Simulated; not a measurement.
The same group exchange along the group F, Cl, Br, I.

Isolated molecules relaxed with PBE0-D4/def2-TZVP; ΔE leaves out vibrations. CBS: MP2 limit from def2 TZ/QZ plus the TZ coupled-cluster correction, frozen cores. This one scheme is used for every species. Elements past krypton have def2 core potentials. For Br, I outer-core shells are correlated without core-valence functions, which leaves a few kJ/mol of doubt a bond. Scalar relativity is left out up to krypton. One conformer a species, not always the lowest.

```
                                              reaction  CCSD(T)/CBS(def2) (kJ/mol)
 `F[SiH2][SiH3]` + `BC=C` → `BC(=C)[SiH2][SiH3]` + H–F                         118
`[SiH3][SiH2]Cl` + `BC=C` → `BC(=C)[SiH2][SiH3]` + HCl                          92
`[SiH3][SiH2]Br` + `BC=C` → `BC(=C)[SiH2][SiH3]` + HBr                           ?
  `[SiH3][SiH2]I` + `BC=C` → `BC(=C)[SiH2][SiH3]` + HI                          92
```

Question: Fill in the missing values. (Estimate.)

Answer: the program gave: `[SiH3][SiH2]Br` + `BC=C` → `BC(=C)[SiH2][SiH3]` + HBr: +93.9 kJ/mol.

Largest T1 diagnostic: 0.013, for `BC(=C)[SiH2][SiH3]`.

Wall times of runs on species here (2 to 14 atoms): PBE0-D4/def2-TZVP relaxation (10 runs), 0.65 to 49 s each on 2 to 4 threads; PBE0-D4/def2-TZVP vibrational analysis (9 runs), 1.2 s to 2.9 min each on 2 threads. They ran on AMD EPYC 7R13 or Arm Neoverse V1 (where recorded). Some hosts were shared, so the times are rough. The program was a development build.
